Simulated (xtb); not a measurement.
C₄H₉, doublet, geometry from GFN2-xTB, atoms displaced at random by about 0.05 Å a coordinate. Base run: GFN1-xTB run with xtb.

xtb was given this input:
```
$ xtb mol.xyz --gfn 1 --uhf 1 --opt --json

# file mol.xyz
13

C      0.05985462     1.45132074     0.25661853
C     -0.01391859     0.10583184    -0.46069237
C     -1.15322677    -0.84306517     0.25968759
C      1.29755668    -0.57108562    -0.20038385
H      0.52028251     2.31322052    -0.15393469
H     -0.47205115     1.61043262     1.21531671
H     -0.27471134     0.25621266    -1.43969890
H     -1.14010134    -1.78090627    -0.23892055
H     -2.19610219    -0.26007974     0.10181330
H     -1.03237664    -0.91841911     1.29677812
H      1.26636920    -1.53771406    -0.73400739
H      2.15833135    -0.03707613    -0.66042228
H      1.53018096    -0.69859039     0.79608422
```

Variants of this job, named by their change:

| change | ΔE vs base (µEh) | optimiser steps |
|---|---|---|
| base | 0.0 | 16 |
| opt level = lax | 66.6 | 8 |
| opt level = loose | 100 | 6 |
| opt level = vtight | -5.9 | 23 |
| alpb = thf | -3712 | 17 |
| engine = lbfgs | 1.0 | - |
| engine = inertial | 91.7 | - |
| opt level = extreme | -5.9 | 23 |
| opt level = crude | 137 | 5 |
| alpb = benzene | -4585 | 16 |
